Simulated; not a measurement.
Reactions of Cl2F2H3NSi2 (`F[SiH2]N[Si](F)(Cl)Cl`).

Gas-phase electronic energies from the program, PBE0-D4/def2-TZVP geometries. CBS: MP2 limit from def2 TZ/QZ plus the TZ coupled-cluster correction, frozen cores. This one scheme is used for every species. Functionals use def2-TZVPP. def2 core potentials past Kr. For I, Se, Te outer-core shells are correlated without core-valence functions, which leaves a few kJ/mol of doubt a bond. Scalar relativity is left out up to krypton. Each species was taken in one conformer, which may not be the lowest.

| reaction | CCSD(T)/CBS(def2) (kJ/mol) |
| --- | --- |
| `F[SiH2]N[Si](F)(Cl)Cl` + `CCl` → `F[Si](Cl)(Cl)Cl` + `CN[SiH2]F` | ? |
| `F[SiH2]N[Si](F)(Cl)Cl` → `N[Si](F)(Cl)Cl` + `F[SiH]` | 277 |
| `F[SiH2]N[Si](F)(Cl)Cl` + HI → `F[SiH2]I` + `N[Si](F)(Cl)Cl` | -14 |
| `F[SiH2]N[Si](F)(Cl)Cl` + `NC[TeH]` → `NC([TeH])[SiH2]F` + `N[Si](F)(Cl)Cl` | 58 |
| `F[SiH2]N[Si](F)(Cl)Cl` + `N[Si](O)(O)F` → `N[Si](F)(Cl)Cl` + `O[Si](O)(F)N[SiH2]F` | -5 |
| `F[SiH2]N[Si](F)(Cl)Cl` + `O[SiH3]` → `O[SiH2][Si](F)(Cl)Cl` + `N[SiH2]F` | ? |
| `F[SiH2]N[Si](F)(Cl)Cl` + `B[SeH]` → `B[Se][SiH2]F` + `N[Si](F)(Cl)Cl` | 14 |
| `F[SiH2]N[Si](F)(Cl)Cl` → `F[Si](F)(Cl)N[SiH2]Cl` | -9 |
| `F[SiH2]N[Si](F)(Cl)Cl` + H₂S → `F[Si](S)(Cl)Cl` + `N[SiH2]F` | ? |
| `F[SiH2]N[Si](F)(Cl)Cl` + `O[SiH](O)S[SiH2]Cl` → `F[Si](Cl)(Cl)S[SiH2]Cl` + `O[SiH](O)N[SiH2]F` | 6 |

(1) Fill in the missing values. (Best estimate.)

Largest T1 diagnostic: 0.015, for `F[SiH]`.

Results:

(1) Computed: `F[SiH2]N[Si](F)(Cl)Cl` + `CCl` → `F[Si](Cl)(Cl)Cl` + `CN[SiH2]F`: -3.2 kJ/mol; `F[SiH2]N[Si](F)(Cl)Cl` + `O[SiH3]` → `O[SiH2][Si](F)(Cl)Cl` + `N[SiH2]F`: +82.9 kJ/mol; `F[SiH2]N[Si](F)(Cl)Cl` + H₂S → `F[Si](S)(Cl)Cl` + `N[SiH2]F`: +16.6 kJ/mol.

Wall-clock times of runs on species here (2 to 12 atoms): PBE0-D4/def2-TZVPP single point (23 runs), 0.25 to 15 s each on 2 to 4 threads, plus one NVIDIA H100 GPU for 4 of the runs; PBE0-D4/def2-TZVP vibrational analysis (17 runs), 2.9 s to 3.4 min each on 2 to 4 threads, plus one NVIDIA H100 GPU for 3 of the runs. They ran on various AMD EPYC, Arm Neoverse and Intel Xeon processors (where recorded). Some hosts and some GPUs were shared, so the times are rough. The program was a development build.
